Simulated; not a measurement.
Total energies of S-phenylthianthrenium hydroxide, `[OH-].c1ccc([S+]2c3ccccc3Sc3ccccc32)cc1` from the program at PBE0-D4/def2-TZVP, gas phase (1 Eh = 27.2114 eV = 2625.5 kJ/mol). The reference geometry is relaxed at PBE-D4/def2-SVP.

```tsv
state	geometry	energy (Eh)
charge 0 singlet	reference	-1565.02590
charge 1 doublet	reference	-1564.75466
charge -1 doublet	reference	-1565.02200
charge -1 doublet	relaxed at PBE-D4/def2-SVP	-1565.02747
free O atom (triplet)	–	-75.01860
free H atom (doublet)	–	-0.50104
free C atom (triplet)	–	-37.80537
free S atom (triplet)	–	-397.97371
```

Single mean-field runs in def2-TZVP are fitted with def2-universal-jkfit.

Question: Work out the vertical ionisation energy to the doublet.

Answer: E(charge 1 doublet) − E(charge 0 singlet) = -1564.75466 − (-1565.02590) = 0.27124 Eh = 7.38 eV. For comparison, −ε of the highest occupied level is 6.07 eV at this level, 1.31 eV less.

Question: Work out the vertical electron affinity, to the doublet.

Answer: E(charge 0 singlet) − E(charge -1 doublet) = -1565.02590 − (-1565.02200) = -0.00390 Eh = -0.11 eV; negative, so the extra electron isn't bound. The basis lacks diffuse functions, which makes affinities too small.

Question: Give the fundamental gap IE − EA, the Mulliken electronegativity (IE + EA)/2 and the hardness (IE − EA)/2.

Answer: From the values in Eh: IE − EA = 0.27124 − (-0.00390) = 0.27514 Eh = 7.49 eV; (IE + EA)/2 = 3.64 eV; (IE − EA)/2 = 3.74 eV. The HOMO–LUMO gap of the same run is 5.01 eV, 2.48 eV smaller than the fundamental gap.

Question: How much does the charge -1 doublet relax, and what is the adiabatic electron affinity?

Answer: Relaxation: -1565.02200 − (-1565.02747) = 0.00547 Eh = 0.15 eV. Adiabatic electron affinity: 0.00157 Eh = 0.04 eV, without zero-point energy. 

Question: What is the binding energy per atom against free atoms?

Answer: Atoms: 1 × (-75.01860) + 14 × (-0.50104) + 18 × (-37.80537) + 2 × (-397.97371) = -1558.47724 Eh. Binding: -1558.47724 − (-1565.02590) = 6.54866 Eh = 178.20 eV, or 5.09 eV for each of 35 atoms (no zero-point energy, no counterpoise term).

At PBE0-D4/def2-TZVP the highest occupied level of the charge -1 doublet lies above zero (up to 1.36 eV). Energy differences disagree on whether the electron is bound (positive means bound): -0.11 eV (vertical, to the charge 0 singlet, at PBE0-D4/def2-TZVP), but 0.17 eV at PBE-D4/def2-TZVP. At PBE0-D4/def2-TZVP the highest occupied level of the relaxed charge -1 doublet lies above zero (up to 0.80 eV). Energy differences put its binding near zero (0.04 eV; each at its own geometry, to the charge 0 singlet, at PBE0-D4/def2-TZVP), which leaves it undecided.

Cost: 4 timed runs behind this (PBE0-D4/def2-TZVP single point; inputs of 35 atoms) took 11 to 28 s of wall time each, on one NVIDIA H100 GPU, with 2 threads of AMD EPYC 7R13. Launch command: `dft run in.yaml --threads 2 --pin off --events-out ev --progress --plain --max-ram 32768MiB --backend cuda --devices 0, --max-vram 18GiB`. The hosts and some GPUs were shared, so the times are rough. The program was a development build.
